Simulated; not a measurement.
Reaction (ligand exchange at the Si–C bond): `FCC[SiH3]` + `[OH][In]([OH])[SH]` → `[OH][In]([SH])[O][SiH3]` + `CCF`

Calculated with an electronic-structure code (gas phase, PBE0-D4/def2-TZVP geometries, no zero-point term in ΔE). CCSD(T)/CBS is the MP2 limit (def2-TZVPP, def2-QZVPP) plus CCSD(T) − MP2 in def2-TZVPP, frozen cores. Functionals use def2-TZVPP. Elements past krypton have def2 core potentials. For In outer-core shells are correlated without core-valence functions, which leaves a few kJ/mol of doubt a bond. One conformer a species, not always the lowest.

`FCC[SiH3]`:

Cartesian coordinates in Å:
```
F -1.852 -0.547 0.587
C -0.577 -0.633 1.129
C 0.461 -0.552 0.036
Si 0.290 0.963 -1.074
H -0.470 0.191 1.842
H -0.524 -1.580 1.675
H 1.453 -0.522 0.501
H 0.431 -1.455 -0.582
H -0.899 0.872 -1.956
H 0.183 2.187 -0.233
H 1.505 1.075 -1.926
```

`[OH][In]([OH])[SH]`:

```xyz
7

O     1.548   -1.326    0.168
In    0.022   -0.078    0.008
O     0.548    1.817   -0.149
S    -2.260   -0.685   -0.005
H     1.288   -2.247    0.243
H     1.503    1.923   -0.130
H    -2.649    0.596   -0.134
```

`[OH][In]([SH])[O][SiH3]`:

Cartesian coordinates in Å:
```
O -2.013 -2.255 -1.121
In -0.431 -1.381 -0.352
S 1.556 -2.423 0.345
O -0.645 0.584 -0.195
Si 0.300 1.791 0.349
H -2.696 -1.611 -1.325
H 2.086 -1.242 0.715
H -0.351 2.500 1.484
H 0.578 2.772 -0.734
H 1.616 1.266 0.836
```

`CCF`:

```xyz
8

C     0.519   -0.564   -0.071
C    -0.522    0.519    0.003
F    -0.396    1.221    1.192
H     0.417   -1.114   -1.009
H     0.405   -1.268    0.756
H     1.524   -0.138   -0.029
H    -1.535    0.106   -0.027
H    -0.413    1.238   -0.814
```

CCSD(T)/CBS gives -117.1 kJ/mol.

Q: Another level gave -118.8 kJ/mol. Which?
A. CCSD/def2-TZVPP
B. ωB97M-V/def2-TZVPP
C. revPBE/def2-TZVPP
D. BHLYP-D4/def2-TZVPP

A: A. CCSD/def2-TZVPP -118.8, revPBE -99.0, BHLYP-D4 -126.7, ωB97M-V -112.4 kJ/mol.

Largest T1 diagnostic among the species: 0.016.

From PBE to PBE0 (25 % exact exchange), in def2-TZVPP and without D4, ΔE moves by −7.0 kJ/mol. Leaving LDA and LC-ωPBE aside and taking each functional with its dispersion term where it has one, the values, not all of them listed here, spread over 29.9 kJ/mol, from BHLYP-D4 to revPBE-D4.

CCSD(T)/CBS has its own doubt, a few kJ/mol and more with outer-core shells, so smaller differences from it don't rank the levels.

Wall-clock times of runs on species here (7 to 11 atoms): revPBE-D4/def2-TZVPP single point (4 runs), 1.1 to 3.2 s each; PBE0-D4/def2-TZVPP single point (4 runs), 1.6 to 4.1 s each; BHLYP-D4/def2-TZVPP single point (4 runs), 1.6 to 4.4 s each; wB97M-V/def2-TZVPP single point (4 runs), 6.5 to 17 s each; PBE0-D4/def2-TZVP relaxation (4 runs), 9.5 to 73 s each; CCSD(T)/def2-TZVPP single point (4 runs), 9.5 s to 9.1 min each. They ran on 2 to 4 threads of various Arm Neoverse and Intel Xeon processors (where recorded). Some hosts were shared, and the program was a development build.
